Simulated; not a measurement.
An input meant for Si(CN)2H2 (C₂H₂N₂Si) (charge 0, singlet).

```yaml
crystal:
  periodic: [false, false, false]
  atoms:
    - {symbol: Si, position_ang: [-0.479025, 0.011108, -0.337156]}
    - {symbol: C, position_ang: [-0.439516, -0.008582, 1.512107]}
    - {symbol: N, position_ang: [-0.431769, -0.019982, 2.676412]}
    - {symbol: C, position_ang: [1.275016, -0.012361, -0.924108]}
    - {symbol: N, position_ang: [2.373663, -0.025014, -1.309609]}
    - {symbol: H, position_ang: [-1.128133, 1.261831, -0.796057]}
    - {symbol: H, position_ang: [-1.170256, -1.206990, -0.821580]}
basis:
  gaussian: {orbitals: def2-mTZVPP}
magnetization: {spin_polarized: true, initial_magnetization: 0}
hamiltonian: {xc: {name: HF}}
correlation: {active_space: {window: {electrons: 2, orbitals: 1}}}
scf: {omitted_lower_state_checks: [starts]}
```

```sh
$ dft run in.yaml --threads 4 --pin off --events-out ev --progress --plain --max-ram 3916MiB
```

Question: Predict how the program answers.

Answer: The program refused the input.
```
Error: invalid value for `correlation.active_space`: it starts from restricted Hartree–Fock orbitals; set hamiltonian.xc: hf without magnetization.spin_polarized
```

The run behind this (7 atoms in its input) lasted 0.05 s of wall time on 4 threads of Arm Neoverse V1. The host was shared with other jobs. The program was a development build.
